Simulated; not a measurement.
The gradient vanishes at this geometry of [hydrogen telluride]+ (point group C2v).

```xyz
3

Te    -0.0590     0.7928     0.0000
H     -1.1545    -0.4846     0.0000
H      1.2136    -0.3082     0.0000
```
Charge +1, spin multiplicity 2.

Task: A frequency calculation with PBE/def2-TZVP with def2 ECPs, unrestricted follows. What does it show?

Result: Minimum. Modes (cm⁻¹): 850, 2050, 2056. At this point <S²> = 0.75. Spin–orbit coupling is left out, which matters for heavy atoms.
